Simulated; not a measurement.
System: GeS, charge 0, singlet. GeS (sulfanylidenegermanium, SMILES [S]=[Ge]).
B3LYP-D3(BJ)/def2-TZVP minimum from the program:
```
Ge
S 1 2.0285
```
Charge 0, spin multiplicity 1.

Total energies in def2-QZVPP, 10 correlated electrons, 19 frozen orbitals. Radicals and triplets start from unrestricted determinants; spin-orbit coupling is neglected. Correlated methods leave the cores frozen (noble-gas shells, and filled d and f shells in the p block). No relativity. The T1 diagnostic of GeS ([S]=[Ge], singlet) is 0.023 in the CCSD(T) run and 0.025 in the CCSDT(Q) run.

```json
[
 {"method": "HF", "program": "unnamed code", "energy (Eh)": "-2472.99522", "minus CCSDT(Q) (mEh)": "314.55"},
 {"method": "MP2", "program": "unnamed code", "energy (Eh)": "-2473.27243", "minus CCSDT(Q) (mEh)": "37.35"},
 {"method": "CCSD", "program": "unnamed code", "energy (Eh)": "-2473.28763", "minus CCSDT(Q) (mEh)": "22.15"},
 {"method": "CCSD(T)", "program": "unnamed code", "energy (Eh)": "-2473.30738", "minus CCSDT(Q) (mEh)": "2.40"},
 {"method": "CCSDT(Q)", "program": "unnamed code", "energy (Eh)": "-2473.30978", "minus CCSDT(Q) (mEh)": "0.00"}
]
```

Rough core times of the program's runs on a shared machine: CCSD(T) under 20 s, CCSDT(Q) 10 min.
